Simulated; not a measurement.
Values are calculated unless marked as measured or tabulated.
Nb+, 40 electrons, occupied as [Kr] 4d4.

Code: a radial shooting solver on a logarithmic mesh with Libxc functionals. Model: scalar-relativistic Kohn-Sham, BLYP, spin-polarised, spherical densities, finite nucleus; open shells are filled with parallel spins first (spin-orbit coupling, left out, can overturn this in heavy ions); Fermi nuclear charge, rms radius 4.324 fm.

Energy parts (eV):
part                       energy
total                 -103945.273
kinetic                107027.767
electron-nucleus      -250166.325
Hartree                 42435.683
exchange-correlation    -3242.399

Orbitals (lengths in bohr, moments of r in powers of bohr; r(max) is where P^2 peaks; r(90%) holds 90 % of the orbital's charge):
\begin{tabular}{lrrrrrr}
orbital & occ. & eigenvalue (eV) & r(max) & r(90%) & <1/r> & <r^4> \\ \hline
1s up & 1 & -18817.67 & 0.02349 & 0.0646 & 42.40 & 7.986e-06 \\
1s down & 1 & -18817.68 & 0.02349 & 0.0646 & 42.40 & 7.986e-06 \\
2s up & 1 & -2637.282 & 0.1332 & 0.244 & 9.526 & 0.001493 \\
2s down & 1 & -2636.949 & 0.1332 & 0.244 & 9.526 & 0.001493 \\
2p up & 3 & -2355.825 & 0.1064 & 0.224 & 9.273 & 0.001071 \\
2p down & 3 & -2355.578 & 0.1064 & 0.224 & 9.274 & 0.001070 \\
3s up & 1 & -444.6524 & 0.3955 & 0.656 & 3.252 & 0.07891 \\
3s down & 1 & -444.4688 & 0.3956 & 0.656 & 3.251 & 0.07885 \\
3p up & 3 & -352.6933 & 0.3893 & 0.675 & 3.090 & 0.08800 \\
3p down & 3 & -352.4894 & 0.3893 & 0.675 & 3.090 & 0.08786 \\
3d up & 5 & -202.2972 & 0.3342 & 0.695 & 2.854 & 0.1006 \\
3d down & 5 & -201.9848 & 0.3344 & 0.694 & 2.854 & 0.1001 \\
4s up & 1 & -65.1977 & 1.033 & 1.70 & 1.169 & 3.591 \\
4s down & 1 & -63.2947 & 1.028 & 1.69 & 1.178 & 3.522 \\
4p up & 3 & -41.4342 & 1.126 & 1.95 & 1.025 & 6.222 \\
4p down & 3 & -39.3183 & 1.119 & 1.94 & 1.034 & 6.169 \\
4d up & 4 & -9.8943 & 1.500 & 3.31 & 0.6586 & 52.94 \\
4d down & 0 & -7.8235 & 1.501 & 3.56 & 0.6358 & 72.77 \\
5s up & 0 & -9.8388 & 2.881 & 4.86 & 0.3862 & 238.1 \\
5p up & 0 & -5.9470 & 3.587 & 6.26 & 0.3016 & 651.6 \\
\end{tabular}

The highest occupied level is 4d up at -9.894 eV. The electron density at the nucleus is 8.409e+04 e/bohr^3 (large components only).

The calculation behind this took 0.26 s (wall time) on one thread (processor not recorded).
